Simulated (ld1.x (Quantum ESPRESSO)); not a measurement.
## gold (Au): PAW pseudisation with BLYP, scalar-relativistic reference atom.

```
Element                 : gold
Generator               : ld1.x (Quantum ESPRESSO) 7.5
Type                    : PAW
Functional              : BLYP
Relativity              : scalar-relativistic
Frozen core             : [Kr] 4d10 4f14
Valence charge          : 19
Reference configuration : 5s2 5p6 5d10 6s1 6p0
Partial waves           : 5s (bound): rc 1.20 bohr; 6s (bound): rc 1.20 bohr; 5p (bound): rcut 1.40, rcutus 1.55 bohr; 6p (bound, empty): rcut 1.40, rcutus 1.55 bohr; 5d (bound): rcut 1.40, rcutus 1.75 bohr; 5d channel at 0.05 Ry: rcut 1.40, rcutus 1.75 bohr
Local potential         : all-electron potential smoothed inside 0.95 bohr (lloc = -1)
Core correction         : Bessel-smoothed model core, default radius (core density twice the valence density)
Augmentation charge     : BESSEL, radius 0.95 bohr
```

(1) Does this generation succeed?

Results:

(1) No. ld1.x (Quantum ESPRESSO) 7.5 stopped with "invmat: error in DGETRF": a PAW channel has rcut = rcutus, so it is not pseudised and its block of the matrix B = ⟨φ|χ⟩ is zero.

Timing: the calculation behind this lasted 0.21 s of wall time on one thread (processor not recorded).
